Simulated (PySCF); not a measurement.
This PySCF input asks for the NMR shieldings of SMILES CC(C)=CC[AsH2], C5H11As; the geometry comes from GFN2-xTB.

```python
import basis_set_exchange as bse
import numpy as np
from pyscf import gto, dft
from pyscf.prop import nmr

atoms = """
C    -0.888823    1.040536    0.935295
C    -0.759457   -0.162138    0.043331
C    -2.005204   -0.565198   -0.686958
C     0.380148   -0.836139   -0.083918
C     1.658081   -0.500511    0.594054
As    2.836953    0.658731   -0.530059
H    -1.829677    1.552960    0.751887
H    -0.859173    0.747788    1.985617
H    -0.072167    1.743954    0.760312
H    -2.329490    0.236582   -1.351230
H    -1.842068   -1.462023   -1.279424
H    -2.812266   -0.756105    0.020880
H     0.418558   -1.687564   -0.753282
H     1.491145    0.017583    1.541105
H     2.229576   -1.409071    0.808640
H     2.649055   -0.165211   -1.771294
H     1.727811    1.557857   -0.994865
"""
names = dict.fromkeys(["C", "As", "H"], "pcSseg-1")
basis = {el: gto.basis.parse(bse.get_basis(n, elements=[el], fmt="nwchem")) for el, n in names.items()}
mol = gto.M(atom=atoms, basis=basis, charge=0, verbose=0)
mf = dft.RKS(mol, xc="PBE0")
mf.grids.level = 2
mf.grids.alignment = dft.numint.BLKSIZE   # the property module wants whole blocks of grid points
mf.conv_tol = 1e-9
mf.kernel()

calc = nmr.RKS(mf)   # GIAO
C = mf.mo_coeff
Co = C[:, mf.mo_occ > 0]
resp = mf.gen_response(singlet=True, hermi=2)
def vind(x):   # induced exchange potential for any number of trial vectors
    d = np.einsum("pi,xij,qj->xpq", C, 2 * x.reshape(-1, C.shape[1], Co.shape[1]), Co, optimize=True)
    return np.einsum("xpq,pi,qj->xij", resp(d - d.transpose(0, 2, 1)), C, Co, optimize=True).ravel()
mo1, _ = nmr.rhf.solve_mo1(calc, with_cphf=vind)
sigma = calc.kernel(mo1)
for i, s in enumerate(sigma):   # ppm
    w = np.linalg.eigvalsh((s + s.T) / 2)
    print("%2d %-2s iso %8.1f  s11 %8.1f  s22 %8.1f  s33 %8.1f" % (i, mol.atom_pure_symbol(i), w.mean(), *w))
```

Question: What does it print?

Answer: 
```
 0 C  iso    168.4  s11    158.6  s22    162.4  s33    184.2
 1 C  iso     51.1  s11    -58.5  s22     52.8  s33    159.0
 2 C  iso    157.3  s11    135.4  s22    150.1  s33    186.5
 3 C  iso     51.3  s11    -59.2  s22     74.2  s33    138.8
 4 C  iso    165.4  s11    151.9  s22    165.3  s33    179.0
 5 As iso   1620.9  s11   1363.9  s22   1578.5  s33   1920.1
 6 H  iso     30.3  s11     25.9  s22     29.4  s33     35.6
 7 H  iso     29.8  s11     25.7  s22     27.8  s33     35.9
 8 H  iso     29.8  s11     24.6  s22     30.8  s33     33.8
 9 H  iso     29.8  s11     26.4  s22     27.9  s33     35.2
10 H  iso     30.0  s11     25.9  s22     29.1  s33     35.0
11 H  iso     29.8  s11     26.0  s22     27.8  s33     35.6
12 H  iso     25.8  s11     22.7  s22     25.4  s33     29.4
13 H  iso     29.5  s11     25.0  s22     28.8  s33     34.8
14 H  iso     29.8  s11     24.7  s22     27.6  s33     37.1
15 H  iso     28.7  s11     22.5  s22     24.9  s33     38.6
16 H  iso     28.9  s11     21.6  s22     26.6  s33     38.6
```

These numbers come from an equivalent density-fitted implementation of the same equations, which agrees with the script to about 0.01 ppm for H and up to a few tenths of a ppm for heavy atoms, so last digits may differ.

Relativistic effects, spin–orbit coupling among them, are left out; they matter for As and for the light atoms bonded to it.

Size and cost of the density-fitted run: 181 basis functions, 34 s wall time on 1 thread of an Arm Neoverse V2, shared host; peak memory 0.96 GiB.
